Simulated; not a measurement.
Trial structure: Ge(CH3)(OH)3, start shape: square planar, trans C/O, O/O.

```xyz
11

Ge    -0.4454     0.0000     0.0799
C      1.5611     0.0000     0.0799
H      1.9250     0.0000     1.1074
H      1.9250    -0.8898    -0.4338
H      1.9250     0.8898    -0.4338
O     -0.4454     1.9042     0.0799
H     -0.4454     2.3141    -0.7992
O     -2.3496     0.0000     0.0799
H     -2.7595     0.0000    -0.7992
O     -0.4454    -1.9042     0.0799
H     -0.4454    -2.3141     0.9590
```
Charge 0, spin multiplicity 1.

Describe the outcome of relaxing it with PBE0/def2-TZVP, restricted.

After 29 energy evaluations the energy has fallen by 344.1 kJ/mol and the intended bonds are there, in a shape that is tetrahedral. The end point (C3): minimum.

Final geometry:
```xyz
11

Ge    -0.2619     0.0086     0.0561
C      1.6163    -0.0518    -0.3459
H      2.1912     0.0751     0.5713
H      1.8637    -1.0131    -0.7962
H      1.8676     0.7479    -1.0424
O     -0.6658     1.4131     1.0614
H     -1.3938     1.9111     0.6808
O     -1.2395     0.1149    -1.4202
H     -1.9233    -0.5597    -1.4298
O     -0.7848    -1.4408     0.9348
H     -1.2696    -1.2055     1.7300
```

Bonds are judged by distance (1.2 times the sum of covalent radii, 1.32 for bridging hydrogen, 1.5 where pieces are held stiffly; atoms across a flat four-ring of two O, N, S or halogen bridges, and doubly bridged s-block atoms, are not joined).
